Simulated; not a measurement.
Reactions of CH$_{4}$BClSe (`C[Se]BCl`).

Isolated molecules relaxed with PBE0-D4/def2-TZVP; ΔE leaves out vibrations. CCSD(T)/CBS adds triple-zeta CCSD(T) − MP2 to the extrapolated MP2 energy (def2 sets, frozen cores). This one scheme is used for every species, atoms too. DFT in def2-TZVPP. B3LYP here is the variant with VWN-RPA as its local correlation; programs differ in this. Open shells (•) are unrestricted, without spin–orbit coupling. Spin–orbit coupling would lower the free atoms: a little for B, C, Cl; clearly for Se. For Se outer-core shells are correlated without core-valence functions, so the limit isn't a true one: a few kJ/mol of doubt a bond, and 10 to 20 or more in all where bonds break to atoms. Scalar relativity is left out up to krypton. Each species was taken in one conformer, which may not be the lowest.

```csv
reaction,B3LYP-D4 (kJ/mol),r2SCAN-D4 (kJ/mol),CCSD(T)/CBS(def2) (kJ/mol)
`C[Se]BCl` + `CC(=O)O` → `CC(=O)OBCl` + `C[SeH]`,-25,-17,-19
`C[Se]BCl` + HCl → `ClBCl` + `C[SeH]`,-9,-7,-3
`C[Se]BCl` + `C#C` → `C#C[Se]C` + `BCl`,107,113,115
`C[Se]BCl` + `O[SiH2]S` → `OBCl` + `C[Se][SiH2]S`,-36,-33,-31
`C[Se]BCl` → `[CH2]` (triplet) + `ClB[SeH]`,428,413,435
`C[Se]BCl` + H₂ → `B[Se]C` + HCl,61,67,60
`C[Se]BCl` → B• + C• + Cl• + 4 H• + Se•,2771,2804,2774
`C[Se]BCl` + `[AlH3]` → `C[Se][BH][AlH2]` + HCl,96,95,92
`C[Se]BCl` + `OC(F)(F)F` → `FC(F)(F)OBCl` + `C[SeH]`,-39,-32,-32
`C[Se]BCl` + `C#COCF` → `C#COC(C)F` + `ClB[SeH]`,-28,-33,-30
```

Largest T1 diagnostic: 0.015, for `CC(=O)O`.

Wall-clock times of runs on species here (2 to 11 atoms): PBE0-D4/def2-TZVPP single point (22 runs), 0.05 to 4.7 s each; PBE0-D4/def2-TZVP vibrational analysis (18 runs), 0.15 s to 3.3 min each. They ran on 2 to 4 threads of various AMD EPYC, Arm Neoverse and Intel Xeon processors (where recorded). Some hosts were shared with other jobs. The program was a development build.
